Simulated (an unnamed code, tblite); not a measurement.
Series BeX2: gap (eV) at several levels, gas phase, relaxed structures; the unnamed code, xTB through tblite. Core potentials for I in the def2 sets, no spin–orbit coupling. A dash marks a value that wasn't run or was left out as unsound. The structures are stationary points that may keep the symmetry of their start.

```json
{"species": "BeBr2", "state": "singlet", "geometry": "PBE0-D4/def2-TZVP", "GFN1-xTB": "5.86", "PBE-D4/def2-SVP": "6.20", "PBE-D4/def2-TZVP": "6.27", "r2SCAN-D4/def2-TZVP": "7.04", "B3LYP-D4/6-31G": "7.86", "PBE0-D4/def2-TZVP": "8.28"}
{"species": "BeCl2", "state": "singlet", "geometry": "r2SCAN-D4/def2-TZVP", "GFN1-xTB": "7.28", "PBE-D4/def2-SVP": "7.01", "PBE-D4/def2-TZVP": "6.99", "r2SCAN-D4/def2-TZVP": "7.96", "B3LYP-D4/6-31G": "8.91", "PBE0-D4/def2-TZVP": "9.05"}
{"species": "BeF2", "state": "singlet", "geometry": "PBE-D4/def2-TZVP", "GFN1-xTB": "6.93", "PBE-D4/def2-SVP": "8.08", "PBE-D4/def2-TZVP": "8.25", "r2SCAN-D4/def2-TZVP": "9.33", "B3LYP-D4/6-31G": "10.51", "PBE0-D4/def2-TZVP": "10.99"}
{"species": "BeI2", "state": "singlet", "geometry": "PBE-D4/def2-TZVP", "GFN1-xTB": "5.54", "PBE-D4/def2-SVP": "5.05", "PBE-D4/def2-TZVP": "5.11", "r2SCAN-D4/def2-TZVP": "5.76", "B3LYP-D4/6-31G": "–", "PBE0-D4/def2-TZVP": "6.97"}
{"species": "BeH2", "state": "singlet", "geometry": "PBE-D4/def2-TZVP", "GFN1-xTB": "6.06", "PBE-D4/def2-SVP": "5.82", "PBE-D4/def2-TZVP": "5.87", "r2SCAN-D4/def2-TZVP": "6.73", "B3LYP-D4/6-31G": "7.83", "PBE0-D4/def2-TZVP": "8.05"}
{"species": "Be(CN)2 (BeC2N2)", "state": "singlet", "geometry": "B3LYP-D4/def2-TZVP", "GFN1-xTB": "4.05", "PBE-D4/def2-SVP": "5.20", "PBE-D4/def2-TZVP": "5.32", "r2SCAN-D4/def2-TZVP": "6.01", "B3LYP-D4/6-31G": "7.34", "PBE0-D4/def2-TZVP": "7.65"}
{"species": "Be(NH2)2 (BeN2H4)", "state": "singlet", "geometry": "r2SCAN-D4/def2-TZVP", "GFN1-xTB": "6.36", "PBE-D4/def2-SVP": "5.21", "PBE-D4/def2-TZVP": "4.89", "r2SCAN-D4/def2-TZVP": "5.81", "B3LYP-D4/6-31G": "7.64", "PBE0-D4/def2-TZVP": "6.90"}
{"species": "Be(CCH)2 (C4H2Be)", "state": "singlet", "geometry": "r2SCAN-D4/def2-SVP", "GFN1-xTB": "4.68", "PBE-D4/def2-SVP": "4.67", "PBE-D4/def2-TZVP": "4.72", "r2SCAN-D4/def2-TZVP": "5.20", "B3LYP-D4/6-31G": "6.34", "PBE0-D4/def2-TZVP": "6.73"}
{"species": "BeMe2 (C2H6Be)", "state": "singlet", "geometry": "r2SCAN-D4/def2-TZVP", "GFN1-xTB": "5.87", "PBE-D4/def2-SVP": "6.36", "PBE-D4/def2-TZVP": "6.24", "r2SCAN-D4/def2-TZVP": "7.13", "B3LYP-D4/6-31G": "–", "PBE0-D4/def2-TZVP": "8.14"}
{"species": "Be(SMe)2 (C2H6BeS2)", "state": "singlet", "geometry": "PBE-D4/def2-SVP", "GFN1-xTB": "4.62", "PBE-D4/def2-SVP": "4.43", "PBE-D4/def2-TZVP": "4.35", "r2SCAN-D4/def2-TZVP": "4.91", "B3LYP-D4/6-31G": "–", "PBE0-D4/def2-TZVP": "6.36"}
{"species": "Be(OMe)2 (C2H6BeO2)", "state": "singlet", "geometry": "r2SCAN-D4/def2-SVP", "GFN1-xTB": "8.22", "PBE-D4/def2-SVP": "5.69", "PBE-D4/def2-TZVP": "5.49", "r2SCAN-D4/def2-TZVP": "6.38", "B3LYP-D4/6-31G": "8.23", "PBE0-D4/def2-TZVP": "7.65"}
{"species": "Be(vinyl)2 (C4H6Be)", "state": "singlet", "geometry": "PBE0-D4/def2-SVP", "GFN1-xTB": "4.05", "PBE-D4/def2-SVP": "4.94", "PBE-D4/def2-TZVP": "4.93", "r2SCAN-D4/def2-TZVP": "5.37", "B3LYP-D4/6-31G": "6.60", "PBE0-D4/def2-TZVP": "6.94"}
```

Over the 9 species that have every level, the mean is 5.94 at GFN1-xTB, 5.87 at PBE-D4/def2-SVP, 5.86 at PBE-D4/def2-TZVP, 6.65 at r2SCAN-D4/def2-TZVP, 7.92 at B3LYP-D4/6-31G, 8.03 at PBE0-D4/def2-TZVP. Orbital gaps grow with the share of exact exchange and aren't one observable across functionals.

Cost: wall time on various Arm Neoverse and Intel Xeon processors. For example: B3LYP-D4/6-31G single point in the unnamed code (9 runs, 3 to 11 atoms), 0.15 to 1.6 s each on 2 to 4 threads; PBE-D4/def2-TZVP single point in the unnamed code (36 runs, 3 to 11 atoms), 0.2 to 20 s each on 2 to 4 threads; PBE0-D4/def2-TZVP single point in the unnamed code (36 runs, 3 to 11 atoms), 0.3 to 34 s each on 2 to 4 threads; r2SCAN-D4/def2-TZVP single point in the unnamed code (36 runs, 3 to 11 atoms), 0.6 to 34 s each on 2 to 4 threads; PBE0-D4/def2-SVP relaxation in the unnamed code (11 atoms), 51 s on 2 threads. The hosts were shared, so the times are rough. The unnamed code was a development build.
